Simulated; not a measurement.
Reaction (formal hydrolysis of a Ga–N bond): `CC(C)[NH][GaH][F]` + H₂O → `[OH][GaH][F]` + `CC(C)N`

Isolated molecules relaxed with PBE0-D4/def2-TZVP; ΔE leaves out vibrations. CCSD(T)/CBS adds triple-zeta CCSD(T) − MP2 to the extrapolated MP2 energy (def2 sets, frozen cores). This one scheme is used for every species. DFT in def2-TZVPP. B3LYP here is the variant with VWN-RPA as its local correlation; programs differ in this. For Ga outer-core shells are correlated without core-valence functions, which leaves a few kJ/mol of doubt a bond. Scalar relativity is left out up to krypton. One conformer a species, not always the lowest.

| level | ΔE (kJ/mol) | difference from CCSD(T)/CBS |
| --- | --- | --- |
| PBE-D4 | -9.8 | -5.0 |
| r2SCAN-D4 | -13.6 | -8.8 |
| PBE0-D4 | -9.1 | -4.3 |
| ωB97X-V | -14.6 | -9.8 |
| PBE | -16.6 | -11.8 |
| r2SCAN | -15.6 | -10.8 |
| PBE0 | -15.2 | -10.4 |
| B3LYP | -21.1 | -16.3 |
| HF/def2-TZVPP | -27.6 | -22.8 |
| SCS-MP2/def2-TZVPP | -13.4 | -8.6 |
| CCSD/def2-TZVPP | -12.1 | -7.3 |
| CCSD(T)/def2-TZVPP | -10.1 | -5.3 |
| HF/def2-QZVPP | -28.4 | -23.6 |
| MP2/def2-QZVPP | -6.1 | -1.3 |
| SCS-MP2/def2-QZVPP | -11.2 | -6.4 |
| HF/CBS(def2) | -28.5 | -23.7 |
| CCSD(T)/CBS | -4.8 | 0 |

Largest T1 diagnostic among the species: 0.015.

In def2-TZVPP, CCSD(T) changes the Hartree–Fock value by +17.5 kJ/mol (the triples alone add +2.0 kJ/mol) and MP2 changes it by +18.7 kJ/mol. The D4 term adds +10.8 kJ/mol with B3LYP and +6.1 kJ/mol with PBE0; it sums over pairs of atoms, weighted by their polarisabilities, and B3LYP, whose exchange is more repulsive, gets the larger term.

CCSD(T)/CBS has its own doubt, a few kJ/mol and more with outer-core shells, so smaller differences from it don't rank the levels.

Wall times of runs on species here (3 to 15 atoms): CCSD(T)/def2-QZVPP single point, 1.4 s on 2 threads; r2SCAN-D4/def2-TZVPP single point (4 runs), 0.45 to 11 s each on 2 to 4 threads, plus one NVIDIA H100 GPU for one of the runs; MP2/def2-QZVPP single point (3 runs), 9.5 to 19 s each on 2 to 4 threads, plus one NVIDIA H100 GPU for one of the runs; PBE0-D4/def2-TZVP vibrational analysis (3 runs), 0.8 s to 1.7 min each on 2 to 4 threads. They ran on AMD EPYC 7R13 or Arm Neoverse V2 (where recorded). Some hosts and some GPUs were shared, and the program was a development build.
